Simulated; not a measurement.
The numbers below are computed, except where a source is named.
Es5+, configuration [Hg] 5f8 6p5.5 6f0.5 (fractional occupations, a model configuration).

Level of theory: Dirac Kohn-Sham, LDA (Slater exchange, Perdew-Wang correlation), spin-unpolarised, spherical densities, point nucleus; open shells fill j = l - 1/2 first (a radial shooting solver on a logarithmic mesh with Libxc functionals).

Energy parts (Ry):
| part | energy |
|---|---|
| total | -67968.4730 |
| kinetic | 87451.0591 |
| electron-nucleus | -178953.3200 |
| Hartree | 24596.0196 |
| exchange-correlation | -1062.2318 |

Orbitals (lengths in bohr, moments of r in powers of bohr; <r^-3> diverges for s and p1/2; r(90%) holds 90 % of the orbital's charge):
orbital	occ.	eigenvalue (Ry)	<r^-3>	<r>	<1/r>	r(90%)	small-component weight
1s1/2	2	-10212.00	-	0.01217	141.8	0.0228	1.52e-01
2s1/2	2	-1966.528	-	0.05023	36.45	0.0800	3.64e-02
2p1/2	2	-1900.184	-	0.04025	36.27	0.0689	3.65e-02
2p3/2	4	-1492.140	46250	0.05149	24.82	0.0838	2.98e-02
3s1/2	2	-511.5066	-	0.1314	13.11	0.195	1.26e-02
3p1/2	2	-481.4804	-	0.1229	12.98	0.187	1.26e-02
3p3/2	4	-385.6536	11850	0.1430	9.936	0.214	1.06e-02
3d3/2	4	-339.7519	2126	0.1228	9.843	0.191	1.05e-02
3d5/2	6	-321.2189	1561	0.1286	9.282	0.198	1.00e-02
4s1/2	2	-139.4125	-	0.2837	5.620	0.407	4.71e-03
4p1/2	2	-125.6378	-	0.2809	5.499	0.407	4.61e-03
4p3/2	4	-99.71695	3256	0.3196	4.452	0.461	3.84e-03
4d3/2	4	-78.32301	557.6	0.3134	4.281	0.464	3.62e-03
4d5/2	6	-73.70331	397.2	0.3245	4.083	0.479	3.45e-03
4f5/2	6	-45.49035	102.6	0.3076	3.844	0.473	3.11e-03
4f7/2	8	-44.21482	94.98	0.3129	3.769	0.480	3.04e-03
5s1/2	2	-35.88486	-	0.5769	2.552	0.813	1.63e-03
5p1/2	2	-30.24017	-	0.5948	2.437	0.845	1.53e-03
5p3/2	4	-23.51654	840.7	0.6754	2.037	0.959	1.24e-03
5d3/2	4	-15.32827	123.8	0.7372	1.824	1.07	1.03e-03
5d5/2	6	-14.32264	86.69	0.7640	1.745	1.11	9.71e-04
6s1/2	2	-8.96393	-	1.227	1.105	1.73	4.33e-04
6p1/2	2	-7.17176	-	1.336	1.002	1.90	3.65e-04
6p3/2	3.5	-5.90401	154.6	1.535	0.8458	2.18	2.80e-04
5f5/2	6	-5.27209	13.28	1.006	1.299	1.55	5.71e-04
5f7/2	2	-5.11385	12.06	1.027	1.269	1.59	5.49e-04
6d3/2	0	-3.74711	16.50	1.923	0.6624	2.77	1.77e-04
6d5/2	0	-3.61382	11.57	1.990	0.6379	2.86	1.66e-04
7s1/2	0	-3.37335	-	2.561	0.5075	3.57	1.17e-04
6f5/2	0.5	-1.89525	1.265	3.188	0.3959	4.60	7.33e-05
6f7/2	0	-1.88002	1.196	3.222	0.3924	4.64	7.28e-05

The highest occupied level is 6f5/2 at -25.786 eV. The configuration is held as typed, so some empty levels lie below it. The density falls to 0.001 e/bohr^3 at r = 3.66 bohr.

Cost: the run behind this took 0.25 s on one thread (processor not recorded).
